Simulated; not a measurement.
C4H12GaN2 (SMILES C[N](C)[Ga+][N](C)C), charge +1, singlet, at a GFN2-xTB geometry (such geometries of metal compounds can be far from the true shape); PBE0/6-31G*.

Here is a job for the program.
Input:
```yaml
crystal:
  periodic: [false, false, false]
  atoms:
    - {symbol: Ga, position_ang: [0.27343493, 0.03236448, 0.08160748]}
    - {symbol: N, position_ang: [-0.65787079, 1.86119598, 0.18652640]}
    - {symbol: C, position_ang: [-0.71651635, 2.57458547, -1.05897070]}
    - {symbol: C, position_ang: [-0.22157717, 2.68359095, 1.28181973]}
    - {symbol: H, position_ang: [-1.51506192, 3.32024513, -0.97884647]}
    - {symbol: H, position_ang: [0.20462786, 3.11933727, -1.30414239]}
    - {symbol: H, position_ang: [-0.97382913, 1.88688962, -1.86953912]}
    - {symbol: H, position_ang: [0.71321299, 3.22479701, 1.08548418]}
    - {symbol: H, position_ang: [-0.99357242, 3.43929163, 1.46131597]}
    - {symbol: H, position_ang: [-0.12146672, 2.07643193, 2.18659996]}
    - {symbol: N, position_ang: [-0.04805068, -1.94407077, -0.37881888]}
    - {symbol: C, position_ang: [-0.55150650, -2.73972113, 0.70598915]}
    - {symbol: C, position_ang: [1.04315308, -2.57171114, -1.07299602]}
    - {symbol: H, position_ang: [-1.01526015, -3.63438422, 0.27628162]}
    - {symbol: H, position_ang: [0.22413679, -3.08595619, 1.40166106]}
    - {symbol: H, position_ang: [-1.32222015, -2.18446644, 1.24803790]}
    - {symbol: H, position_ang: [1.85349610, -2.90874054, -0.41346612]}
    - {symbol: H, position_ang: [0.65209974, -3.46265504, -1.57558028]}
    - {symbol: H, position_ang: [1.43748614, -1.89443072, -1.83664406]}
basis:
  gaussian:
    orbitals: 6-31G*
hamiltonian:
  xc: pbe0
total_charge: 1
accuracy: high
```

**Question.** What does the program print? Leave out banner, timings and long lists.

**Answer.** 
```
Functional definition: PBE0
3578 factors; integrals over basis functions are off by at most 3.8e-8 eV
mean field evaluation 1: about -59647.3309 eV, gradient 9.6e1 eV
mean field evaluation 2: about -59557.2441 eV, gradient 1.9e2 eV
mean field evaluation 4: about -59669.9979 eV, gradient 1.3e1 eV
mean field evaluation 8: about -59670.6124 eV, gradient 1.2e0 eV
mean field evaluation 16: about -59670.6166 eV, gradient 3.5e-4 eV
mean field -59670.61658642 eV, -2192.8547133542 hartree, gradient 2.8e-8 eV, S^2 0.000000; 0 other end points of the search recorded, 0 dependent functions left out
reference -59670.61658992 eV, -2192.8547134831 hartree; 40, 40 occupied and 109, 109 virtual orbitals, 3578 factors
Total energy: -59670.61658992 eV, -2192.8547134831 hartree
```
